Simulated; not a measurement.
A set of 12 reactions (isomerisation), with CCSD(T)/CBS values in kJ/mol:

```tsv
reaction	ΔE
`FC1C=NC1` → `NC1=C(F)C1`	114.9
`FC1C=NC1` → `N=C=CCF`	-14.9
`CCC(=O)O` → `COC(C)=O`	44.4
`CC([SiH3])CO` → `CO[SiH](C)C`	-182.6
`[CH3][AlH][B](C)F` → `CB[CH](F)[AlH2]`	193.6
`[CH3][Ge]([OH])([F])[F]` → `C[O][GeH]([F])[F]`	112.2
`NC1=C[SiH2]1` → `C1=NC[SiH2]1`	-20.5
`F[C@H]1C[Si@@H]1Br` → `F/C(Br)=C\[SiH3]`	79.6
`N=CB[SiH3]` → `B1NC[SiH2]1`	-169.2
`C=CNCC` → `C1CCNC1`	-45.8
`CC[SiH](O)[SiH3]` → `CC[SiH2]O[SiH3]`	-111.3
`CC(C)O[SiH](F)F` → `CCO[Si](C)(F)F`	-43.7
```

Isolated molecules relaxed with PBE0-D4/def2-TZVP; ΔE leaves out vibrations. CCSD(T)/CBS is the MP2 limit (def2-TZVPP, def2-QZVPP) plus CCSD(T) − MP2 in def2-TZVPP, frozen cores. DFT in def2-TZVPP. B3LYP here is the variant with VWN-RPA as its local correlation; programs differ in this. For Br, Ge outer-core shells are correlated without core-valence functions, which leaves a few kJ/mol of doubt a bond. Scalar relativity is left out up to krypton. One conformer a species, not always the lowest. Close contacts that the SMILES don't draw, and that count in the energies: Si···N 2.39 Å in `B1NC[SiH2]1`.

(1) Give the mean, mean absolute and largest difference (level minus CCSD(T)/CBS, kJ/mol) for: r2SCAN-D4, B3LYP-D4, ωB97X-V, B2PLYP, PBE, r2SCAN, PBE0, SCS-MP2/def2-TZVPP, CCSD/def2-TZVPP, CCSD(T)/def2-TZVPP, HF/def2-QZVPP, HF/CBS(def2), MP2/CBS(def2), CCSD/CBS(def2). (An estimate is asked.)

The largest T1 diagnostic in the set is 0.014, for `B1NC[SiH2]1` (customary mark 0.02).

CCSD(T)/CBS is a level of theory with its own doubt, and the functionals carry their triple-zeta basis error, so these figures describe this set and don't rank the functionals.

## Answers

(1) The program gave:
| level | mean | mean absolute | largest |
| --- | --- | --- | --- |
| r2SCAN-D4 | -3.1 | 9.5 | -21.5 |
| B3LYP-D4 | -3.1 | 10.3 | -25.5 |
| ωB97X-V | -1.2 | 3.7 | -8.8 |
| B2PLYP | -2.2 | 8.2 | -18.0 |
| PBE | -1.1 | 11.6 | -28.7 |
| r2SCAN | -3.0 | 9.5 | -21.5 |
| PBE0 | -0.6 | 8.6 | -21.7 |
| SCS-MP2/def2-TZVPP | -1.8 | 4.1 | -12.2 |
| CCSD/def2-TZVPP | 0.0 | 3.5 | 8.6 |
| CCSD(T)/def2-TZVPP | -0.5 | 2.7 | -9.5 |
| HF/def2-QZVPP | 0.5 | 17.1 | 39.4 |
| HF/CBS(def2) | 0.4 | 17.1 | 39.4 |
| MP2/CBS(def2) | -1.4 | 6.3 | -15.6 |
| CCSD/CBS(def2) | 0.5 | 2.0 | 7.7 |

Wall times of runs on species here (9 to 15 atoms): PBE0-D4/def2-TZVPP single point (23 runs), 2 to 8.5 s each on 2 to 4 threads, plus one NVIDIA H100 GPU for 5 of the runs; r2SCAN-D4/def2-TZVPP single point (23 runs), 2.8 to 9.5 s each on 2 to 4 threads, plus one NVIDIA H100 GPU for 5 of the runs; PBE0-D4/def2-TZVP relaxation (23 runs), 16 s to 3.7 min each on 2 to 4 threads, plus one NVIDIA H100 GPU for 5 of the runs; PBE0-D4/def2-TZVP vibrational analysis (14 runs), 1.7 to 6.2 min each on 2 to 4 threads. They ran on various AMD EPYC, Arm Neoverse and Intel Xeon processors (where recorded). Some hosts and some GPUs were shared with other jobs. The program was a development build.
